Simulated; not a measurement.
`[CH3][Al]([OH])[Br]` + `BOC` → `[CH3][AlH][OH]` + `COBBr`  (redistribution)

Gas-phase electronic energies from the program, PBE0-D4/def2-TZVP geometries. CCSD(T)/CBS is the MP2 limit (def2-TZVPP, def2-QZVPP) plus CCSD(T) − MP2 in def2-TZVPP, frozen cores. Functionals use def2-TZVPP. For Br outer-core shells are correlated without core-valence functions, which leaves a few kJ/mol of doubt a bond. Scalar relativity is left out up to krypton. Each species was taken in one conformer, which may not be the lowest.

```
       level  ΔE (kJ/mol)
     BLYP-D4         85.3
CAM-B3LYP-D4         89.9
```

Problem. What does CCSD(T)/CBS give? (Best estimate.)

Solution. The calculation gave: +90.7 kJ/mol. The listed levels differ from it by -5.4, -0.8 kJ/mol.

Largest T1 diagnostic among the species: 0.014.

From BLYP to BHLYP (50 % exact exchange), in def2-TZVPP and without D4, ΔE moves by +9.0 kJ/mol. In def2-TZVPP, CCSD(T) changes the Hartree–Fock value by −11.5 kJ/mol (the triples alone add −1.8 kJ/mol) and MP2 changes it by −10.3 kJ/mol.

CCSD(T)/CBS has its own doubt, a few kJ/mol and more with outer-core shells, so smaller differences from it don't rank the levels.

Wall-clock times of runs on species here (8 atoms): BLYP-D4/def2-TZVPP single point (4 runs), 0.8 to 2.6 s each; PBE0-D4/def2-TZVP vibrational analysis (4 runs), 28 to 98 s each. They ran on 2 to 4 threads of Arm Neoverse V1 or Arm Neoverse V2 (where recorded). Some hosts were shared, so the times are rough. The program was a development build.
